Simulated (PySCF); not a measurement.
AlH5O3, neutral, multiplicity 1.

```xyz
9

Al     0.4645     0.3812     0.0000
H      2.0002     0.7635     0.0000
O     -0.4428     0.4840     1.4799
H     -0.3543     1.1528     2.1622
O     -0.4428     0.4840    -1.4799
H     -0.3543     1.1528    -2.1622
O      0.0918    -1.5700     0.0000
H     -0.4896    -1.6046    -0.7842
H     -0.4896    -1.6046     0.7842
```

The structure is a stationary point at B3LYP-D3(BJ)/def2-SVP. Other conformers were not sampled.

Calculation: PBE0/pcSseg-1 in PySCF. Non-relativistic, no solvent.

Problem. Give the absolute GIAO shielding of each atom: isotropic value and principal components (ppm). (The exact figures need the calculation; the answer reports its results.)

Solution. 
```tsv
atom	σ(iso)	σ11	σ22	σ33	span
Al1	467.5	416.4	473.4	512.6	96.2
H2	27.4	24.1	24.8	33.3	9.2
O3	300.2	267.2	286.3	347.1	79.9
H4	30.1	22.7	23.3	44.2	21.5
O5	300.2	267.2	286.3	347.1	79.9
H6	30.1	22.7	23.3	44.2	21.5
O7	278.0	235.9	296.7	301.2	65.3
H8	27.2	19.0	24.5	38.3	19.3
H9	27.2	19.0	24.5	38.3	19.3
```
